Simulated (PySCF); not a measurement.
# Computed vibrations of [Ra(H2O)2]2+

[Ra(H2O)2]2+ (singlet). PySCF 2.14.0, RKS BP86, Ra CRENBL with ECP78, O def2-SVP, H def2-SVP; non-relativistic Hamiltonian with scalar-relativistic core potentials where named; density fitting; no spin-orbit coupling. Central differences of gradients.

```xyz
7

Ra    0.0000    0.0000    0.0000
O     0.0000    0.0000    2.7432
H     0.5421    0.5421    3.3597
H    -0.5421   -0.5421    3.3597
O     0.0000    0.0000   -2.7432
H     0.5421   -0.5421   -3.3597
H    -0.5421    0.5421   -3.3597
```

Run from Python with OMP_NUM_THREADS=2. Where DIIS fails, smearing, a level shift and second-order steps follow.
It took 21 s on 2 threads of Arm Neoverse V1, on a shared host.

Question: What are the harmonic wavenumbers and infrared intensities?

Answer: Modes are labelled in D2d; negative numbers are unstable modes, those under 60 cm⁻¹ near the noise; a finer grid moves soft modes by up to 10 cm⁻¹.
```
cm⁻¹  km/mol  symmetry
 -39       –         e
 -39       –         e
 121     0.0        b1
 250    22.3        b2
 253     0.0        a1
 481    56.8         e
 481    56.8         e
 513   333.4         e
 513   333.4         e
1638   159.3        b2
1640     0.0        a1
3618   351.2        b2
3620     0.0        a1
3675   193.3         e
3675   193.3         e
```

Question: Is this a minimum?

Answer: Probably not: 2 unstable, though so soft as to be near the noise; the lowest moves the atoms so:
```
Ra   0.04 -0.04  0.00
O   -0.26  0.22  0.00
H   -0.34  0.28  0.01
H   -0.34  0.28 -0.01
O   -0.26  0.22  0.00
H   -0.32  0.27 -0.10
H   -0.32  0.27  0.10
```
